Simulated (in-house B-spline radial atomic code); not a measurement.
A calculation on Ti VIII (Ti7+): its settings, and results tabulated from the run. Level of theory: scalar-relativistic (X2C) TPSS, spin-polarised, spherical fractional occupations, Fermi nucleus of rms radius 3.5921 fm; calculated with an all-electron radial atomic-structure program (B-spline basis).

Command:
```bash
python run_scf.py task.json out
```
Settings (nuclear radius in fm, mass in u):
```
Z                22
configuration    [Ne] 3s2 3p3
hamiltonian      x2c
method           tpss,tpss
spin_polarised   True
nucleus          fermi
rms_radius       3.5921
atomic_mass      47.94794
speed_of_light   137.035999084
```

Output (hartree, bohr):
```
 radial grid: 65 intervals, B-splines of order 8, outer radius 8.961 bohr

 iter        energy (Eh)    residual
    1        -837.161819    3.70e-02
    2        -837.163245    1.00e-03
    3        -837.163245    5.19e-04
    4        -837.163245    2.70e-04
    5        -837.163245    1.24e-05
    6        -837.163245    5.06e-07
    7        -837.163245    3.31e-08

 total energy                      -837.16325
 kinetic                             845.5552
 electron-nucleus                  -1915.6607
 Hartree                             271.4260
 exchange-correlation                -38.4838

 orbital      occ     eigenvalue          <r>       <r^2>       <1/r>       r_max
 1s up      1.000      -184.5064    0.0692721  0.00646595     22.0295     0.04526
 1s down    1.000      -184.4506    0.0692582  0.00646318     22.0326     0.04525
 2s up      1.000       -24.9021      0.32309    0.123456     4.60149      0.2678
 2s down    1.000       -24.8630     0.322806    0.123115     4.60048       0.268
 2p up      3.000       -21.4767     0.288289    0.102431     4.47072      0.2185
 2p down    3.000       -21.4134     0.288187     0.10223      4.4687      0.2188
 3s up      1.000        -6.7694     0.912964    0.948182      1.5529      0.8259
 3s down    1.000        -6.4748     0.920685    0.966331     1.54116      0.8297
 3p up      3.000        -5.8071     0.936092     1.00952     1.46034       0.835
```

Radii and densities under X2C are those of the two-component orbitals, without the picture-change correction, which makes inner s shells of heavy atoms about 5 % too small.

Timing: the run behind this needed 0.16 s of wall time on one thread (processor not recorded).
